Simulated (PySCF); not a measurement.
C2H9InO, neutral, multiplicity 1. Atoms are numbered in the order given.

```xyz
13

In     0.9659     0.0094     0.0000
H      1.1999    -0.8230     1.5158
H      1.1999    -0.8230    -1.5158
H      0.9186     1.7587     0.0000
C     -2.1235     0.0591    -1.1902
O     -1.4214    -0.2627     0.0000
C     -2.1235     0.0591     1.1902
H     -2.3124     1.1457    -1.2586
H     -1.4992    -0.2569    -2.0358
H     -3.0865    -0.4797    -1.2238
H     -3.0865    -0.4797     1.2238
H     -2.3124     1.1457     1.2586
H     -1.4992    -0.2569     2.0358
```

Geometry: B3LYP-D3(BJ)/def2-SVP. The structure was generated by enumeration; whether it is a known compound was not checked. The def2 effective core potentials stand for the cores of In; spin–orbit coupling is left out.

Calculation: IEF-PCM-PBE0/def2-SVP in PySCF.

The values are the electrostatic part of the solvation free energy, E(continuum) − E(gas) at the gas-phase geometry, in a cavity of scaled van der Waals radii (PySCF's table); cavitation and dispersion terms are not included. A continuum can't describe solvent molecules that bind to the metal. In vacuum the orbital gap is 7.10 eV. The dipole moment in vacuum is 3.96 D.

Computed values in water (ε = 78.36), dichloromethane (ε = 8.93), diethylether (ε = 4.24):
```tsv
solvent	ε	ΔG(elec) (kcal/mol)	dipole (D)	gap (eV)
water	78.36	-5.3	4.62	7.43
dichloromethane	8.93	-4.6	4.53	7.39
diethylether	4.24	-3.7	4.42	7.34
```
